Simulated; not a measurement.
Species: AlH (charge 0, triplet). 
Geometry from a B3LYP-D3(BJ)/def2-TZVP optimisation:
SMILES: [AlH]
```xyz
2

Al     0.0000     0.0000    -0.1147
H      0.0000     0.0000     1.4914
```
Charge 0, spin multiplicity 3.

Basis-set convergence of Hartree-Fock and MP2 correlation energies (hartree) with the program. Correlated levels leave the core frozen; radicals and triplets are spin-unrestricted; no spin-orbit term is included. Non-relativistic.

```json
[
 {"basis": "cc-pV(D+d)Z", "functions": "28", "E(HF)": "-242.41228", "E(corr, MP2)": "-0.03470"},
 {"basis": "cc-pV(T+d)Z", "functions": "53", "E(HF)": "-242.41949", "E(corr, MP2)": "-0.04188"},
 {"basis": "cc-pV(Q+d)Z", "functions": "94", "E(HF)": "-242.42170", "E(corr, MP2)": "-0.04458"},
 {"basis": "cc-pV(5+d)Z", "functions": "155", "E(HF)": "-242.42216", "E(corr, MP2)": "-0.04571"}
]
```

Problem. Extrapolate the correlation energy of the two largest sets (X = 4 and 5) as X^-3.

Solution. E(corr) = (125·(-0.04571) - 64·(-0.04458))/61 = -0.0469 Eh, an estimate of the basis-set limit. The largest set recovers 97.5 % of it.
